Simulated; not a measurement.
Neutral dubnium, configuration [Rn] 5f12 6d5 7s2 (not the ground configuration). All-electron calculation, scalar-relativistic Kohn-Sham, BLYP, spin-polarised, spherical densities, point nucleus; open shells are filled with parallel spins first (spin-orbit coupling, left out, can overturn this in heavy ions). Program: a radial shooting solver on a logarithmic mesh with Libxc functionals.

Local quantities along the radius. ELF = 1/(1 + alpha^2) is the electron localisation function; alpha = (tau - tau_W)/tau_unif compares the Pauli kinetic energy density with that of the uniform gas (summed over spins). tau is taken from the large components.

```
   r/bohr * ELF (the largest magnitude, 0.999, reaches the edge; | marks zero)
  0.00145 |                                                      *
 0.001981 |                                                      *
 0.002728 |                                                      *
 0.003727 |                                                      *
 0.005132 |                                                     *
 0.007011 |                                                 *
 0.009656 |                                    *
   0.0133 |                    *
  0.01817 |                    *
  0.02502 |                                  *
  0.03418 |                                        *
  0.04707 |                             *
  0.06481 |                   *
  0.08855 |                                  *
   0.1219 |                                 *
   0.1666 |                 *
   0.2294 |                                   *
   0.3159 |                               *
   0.4316 |                *
   0.5944 |                                  *
    0.812 |                          *
    1.118 |                         *
    1.528 |                           *
    2.104 |                       *
    2.897 |                         *
    3.958 |                    *
    5.451 |     *
    7.447 *
    10.26 *
```

On this mesh the ELF has minima near r = 0.015, 0.065, 0.17, 0.43, 0.95 bohr, which separate the shells, and maxima near 0.034 (0.75), 0.10 (0.70), 0.27 (0.71), 0.59 (0.64), 1.3 (0.52), 2.9 (0.47).

Timing: the calculation behind this took 0.63 s of wall time on one thread (processor not recorded).
